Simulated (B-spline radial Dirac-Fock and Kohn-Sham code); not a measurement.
**Neutral einsteinium: differential elastic cross section for electrons at 300 keV**

Model: relativistic (Dirac) partial waves in the static field of the Dirac-Fock atom with Furness-McCarthy exchange, without polarisation or absorption potentials. Program: an atomic code on a B-spline grid.

Input file task.json (cfg lists n, l and occupation; rrms is the nuclear radius in fm):

```json
{"items": [{
  "Z": 99,
  "q": 0,
  "cfg": [[1, 0, 2], [2, 0, 2], [2, 1, 6], [3, 0, 2], [3, 1, 6], [3, 2, 10], [4, 0, 2], [4, 1, 6], [4, 2, 10], [4, 3, 14], [5, 0, 2], [5, 1, 6], [5, 2, 10], [5, 3, 11], [6, 0, 2], [6, 1, 6], [7, 0, 2]],
  "A": 252,
  "rrms": 5.8505,
  "do": "elastic",
  "energies": [[300000, 0]],
  "theta": [0, 1, 2, 3, 5, 7, 10, 15, 20, 25, 30, 40, 50, 60, 70, 80, 90, 100, 110, 120, 130, 140, 150, 160, 170, 180]
}]}
```

Command: `python xray2_run.py task.json out`

| θ (°) | dσ/dΩ (a₀²/sr) | Sherman function |
| --- | --- | --- |
| 0 | 2150 | 0.000 |
| 1 | 124 | 0.000 |
| 2 | 18.2 | 0.000 |
| 3 | 5.14 | 0.000 |
| 5 | 0.966 | 0.000 |
| 7 | 0.307 | 0.000 |
| 10 | 0.0874 | 0.001 |
| 15 | 0.0200 | 0.004 |
| 20 | 0.00696 | 0.011 |
| 25 | 0.00307 | 0.020 |
| 30 | 0.00160 | 0.030 |
| 40 | 0.000616 | 0.035 |
| 50 | 0.000320 | 0.011 |
| 60 | 0.000198 | -0.044 |
| 70 | 0.000135 | -0.121 |
| 80 | 9.70e-05 | -0.211 |
| 90 | 7.24e-05 | -0.308 |
| 100 | 5.53e-05 | -0.406 |
| 110 | 4.30e-05 | -0.498 |
| 120 | 3.39e-05 | -0.575 |
| 130 | 2.72e-05 | -0.624 |
| 140 | 2.23e-05 | -0.629 |
| 150 | 1.87e-05 | -0.574 |
| 160 | 1.64e-05 | -0.445 |
| 170 | 1.50e-05 | -0.245 |
| 180 | 1.45e-05 | 0.000 |

Q: What integrated cross sections go with this distribution?

A: The total elastic cross section is 0.627 a₀², the first transport cross section 0.00154 a₀² and the second, weighted with (3/2) sin²θ, 0.00348 a₀². The mean deflection is ⟨1 − cos θ⟩ = 0.00246, and 0.037 % of the collisions scatter beyond 90°.

Phase shifts modulo π (rad) for κ = −1 to −5: 1.230, 0.035, -0.484, -0.811, -1.048.

Values without a named source are computed, but for edge energies of neutral atoms, which are taken from tables.
